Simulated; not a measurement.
The gradient vanishes at this geometry of C3H7Al, reached from a start meant as C3H7Al (point group Cs).

```xyz
11

C      1.6502    -0.6236     0.3545
C      1.2370     0.5761    -0.1427
Al    -1.8213    -0.2247    -0.0340
C     -0.1453     0.8598    -0.3463
H      0.9198    -1.3961     0.6080
H      2.7072    -0.8481     0.5131
H      1.9998     1.3263    -0.3853
H     -0.2824     1.8777    -0.7537
H     -1.4986    -1.5759    -0.9070
H     -1.6634    -0.6127     1.5523
H     -3.1031     0.6412    -0.4589
```
Charge 0, spin multiplicity 1.

Problem. Minimum or saddle, according to PBE/def2-TZVP, restricted?

Solution. Saddle of order 2, 297i, 102i cm⁻¹. Modes (cm⁻¹): 297i, 102i, 171, 241, 382, 447, 466, 576, 588, 672, 701, 867, 985, 999, 1019, 1087, 1288, 1310, 1404, 1565, 1650, 1695, 1836, 2982, 3048, 3068, 3168. The lowest imaginary mode moves mainly H10, H9, H8. Stepping along it and relaxing lowers the energy by 67.8 kcal/mol: it rearranges (lost Al3–H10; formed C1–Al3, C2–Al3, C4–H10), and the point group is then Cs (minimum). Another start of this set ends 2.62 kcal/mol lower than the final point (the intended structure, SMILES C=[CH][AlH][CH3]; Cs).
